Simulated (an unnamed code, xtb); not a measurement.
## Isomers of C2H10Si2 in order of energy

6 gas-phase structures of C2H10Si2, found in a search over its isomers (lower ones may exist). Each was relaxed with GFN2-xTB; where two conformers were screened, the lower at r2SCAN-D4/def2-SVP is listed:

A. `CC[SiH2][SiH3]`, a singlet
B. `[SiH3]CC[SiH3]`, a singlet
C. `C[SiH2][SiH2]C`, a singlet
D. `CC([SiH3])[SiH3]`, a singlet
E. `C[SiH2]C[SiH3]`, a singlet
F. `C[SiH](C)[SiH3]`, a singlet

**Question.** Estimate their order in r2SCAN-D4/def2-SVP energy at these geometries, lowest first.

**Answer.** Calculated order at r2SCAN-D4/def2-SVP: E (0.0), F (0.4), C (1.0), A (11.5), D (12.8), B (14.8) kcal/mol. Less than 1 kcal/mol parts E and F; F and C, so the order within those pairs means little.

Energies above the lowest of each column, in kcal/mol; the last columns are at PBE-D3(BJ)/def2-SVP geometries and were run for some of them only (a dash: not run or not comparable):

| structure | GFN2-xTB | HF/STO-3G | r2SCAN-D4/def2-SVP | PBE-D3(BJ)/def2-SVP | CCSD(T)/def2-SVP + ΔMP2/def2-TZVPP |
| --- | --- | --- | --- | --- | --- |
| E | 3.2 | 3.8 | 0.0 | 2.1 | 0.0 |
| F | 9.6 | 0.0 | 0.4 | 0.0 | 1.3 |
| C | 9.7 | 0.6 | 1.0 | 0.7 | 2.1 |
| A | 6.2 | 10.9 | 11.5 | 10.2 | – |
| D | 0.6 | 17.2 | 12.8 | – | – |
| B | 0.0 | 15.8 | 14.8 | – | – |

CCSD(T)/def2-SVP + ΔMP2/def2-TZVPP puts E lowest of those it was run on; GFN2-xTB picks B, HF/STO-3G picks F, PBE-D3(BJ)/def2-SVP picks F. Flexible structures stand in one conformer each, not always the lowest. Frequencies (PBE-D3(BJ)/def2-SVP) were run for C, E, F alone. ΔMP2 is the change of the MP2 energy from the smaller to the larger basis.

Over these structures GFN2-xTB departs from r2SCAN-D4/def2-SVP by 8.9 kcal/mol on average once a common shift is removed. The r2SCAN-D4/def2-SVP energy: about 2.5 s on a shared host (unnamed code).

Hardware used for the timed runs behind this: 2 threads of Arm Neoverse V1. The machines were shared with other jobs. The unnamed code was a development build.
